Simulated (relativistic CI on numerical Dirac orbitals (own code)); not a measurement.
Inner-shell lines of Nd⁴⁷⁺

Calculated at this level of theory: Dirac-Coulomb-Breit CI, separate exchange-only KLI orbitals for each configuration, model QED, valence Slater integrals scaled by 0.9 (own radial code, finite nucleus).

CI space (outside the closed core 2s2 2p6): 1s²3s²3p, 1s3s²3p², 1s3s²3p4p, 1s3s3p³, 1s3s3p²4p, 1s²3s3p². Levels of other configurations are missing.

The table holds the strongest lines. The upper levels have an inner-shell vacancy. Auger decay, open to those above the ionisation limit, is not computed, and radiative decays to configurations outside the model are missing too. Absolute energies can be off by a few tenths of a per cent, and at this charge the scaling can make term splittings too narrow, so close lines can change order. LS names give the leading component, which can be well under half, for lower levels too. Brackets number the levels in order of energy.

| λ (Å) | Upper | Lower | A (s⁻¹) | gA (s⁻¹) |
| --- | --- | --- | --- | --- |
| 0.289506 | 1s3s3p³ ⁴P°5/2 [16] | 1s²3s3p² ⁴P3/2 [4] | 7.14e+14 | 4.28e+15 |
| 0.289499 | 1s3s²3p² ²D5/2 [13] | 1s²3s²3p ²P°3/2 [3] | 1.00e+15 | 6.02e+15 |
| 0.289486 | 1s3s3p³ ²P°3/2 [19] | 1s²3s3p² ²D3/2 [6] | 8.12e+14 | 3.25e+15 |
| 0.289482 | 1s3s3p³ ⁴S°3/2 [17] | 1s²3s3p² ²D5/2 [5] | 1.10e+15 | 4.40e+15 |
| 0.288636 | 1s3s3p³ ⁴D°7/2 [24] | 1s²3s3p² ²D5/2 [5] | 7.16e+14 | 5.73e+15 |
| 0.288633 | 1s3s3p³ ⁶S°5/2 [23] | 1s²3s3p² ⁴P3/2 [4] | 6.60e+14 | 3.96e+15 |
| 0.288607 | 1s3s3p³ ⁴S°3/2 [17] | 1s²3s3p² ⁴P1/2 [2] | 2.18e+15 | 8.73e+15 |
| 0.288572 | 1s3s²3p² ²P1/2 [14] | 1s²3s²3p ²P°1/2 [1] | 2.27e+15 | 4.53e+15 |
| 0.288551 | 1s3s²3p² ⁴P5/2 [20] | 1s²3s²3p ²P°3/2 [3] | 6.14e+14 | 3.69e+15 |
| 0.288544 | 1s3s3p³ ²D°3/2 [30] | 1s²3s3p² ²D3/2 [6] | 9.99e+14 | 4.00e+15 |
| 0.288517 | 1s3s3p³ ⁴S°3/2 [25] | 1s²3s3p² ⁴P3/2 [4] | 2.59e+15 | 1.04e+16 |
| 0.288515 | 1s3s²3p² ²D3/2 [15] | 1s²3s²3p ²P°1/2 [1] | 2.05e+15 | 8.20e+15 |
| 0.288504 | 1s3s3p³ ²D°5/2 [26] | 1s²3s3p² ²D5/2 [5] | 2.55e+15 | 1.53e+16 |
| 0.288503 | 1s3s3p³ ²D°3/2 [32] | 1s²3s3p² ²D3/2 [6] | 1.08e+15 | 4.33e+15 |
| 0.288493 | 1s3s3p³ ⁴D°1/2 [18] | 1s²3s3p² ⁴P1/2 [2] | 1.96e+15 | 3.92e+15 |
| 0.288485 | 1s3s²3p² ²P3/2 [21] | 1s²3s²3p ²P°3/2 [3] | 3.24e+15 | 1.29e+16 |
| 0.288445 | 1s3s3p³ ⁴P°3/2 [28] | 1s²3s3p² ²D5/2 [5] | 9.63e+14 | 3.85e+15 |
| 0.288418 | 1s3s²3p² ²S1/2 [22] | 1s²3s²3p ²P°3/2 [3] | 1.65e+15 | 3.31e+15 |
| 0.277102 | 1s3s3p²4p ⁴D°7/2 [85] | 1s²3s3p² ²D5/2 [5] | 4.00e+14 | 3.20e+15 |
| 0.276976 | 1s3s²3p4p ²D5/2 [59] | 1s²3s²3p ²P°3/2 [3] | 6.41e+14 | 3.85e+15 |

The calculation behind this took 0.61 s of wall time on one thread (processor not recorded).
